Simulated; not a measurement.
Species: Bk+. Configuration: [Rn] 5f9 7s1. Method: scalar-relativistic Kohn-Sham, PBE, spin-unpolarised, spherical densities, point nucleus; computed with a radial shooting solver on a logarithmic mesh with Libxc functionals.

X-ray form factor f0, the Fourier transform of the density (f0(0) = 96):

| sin(theta)/lambda (1/angstrom) | f0 (electrons) |
|---|---|
| 0.05 | 94.753 |
| 0.1 | 91.503 |
| 0.15 | 87.164 |
| 0.2 | 82.406 |
| 0.25 | 77.621 |
| 0.3 | 73.049 |
| 0.4 | 64.984 |
| 0.5 | 58.390 |
| 0.6 | 52.931 |
| 0.8 | 44.309 |
| 1 | 37.809 |
| 1.25 | 31.569 |
| 1.5 | 26.550 |
| 2 | 19.190 |

Run time: the run behind this took 0.2 s of wall time on one thread (processor not recorded).
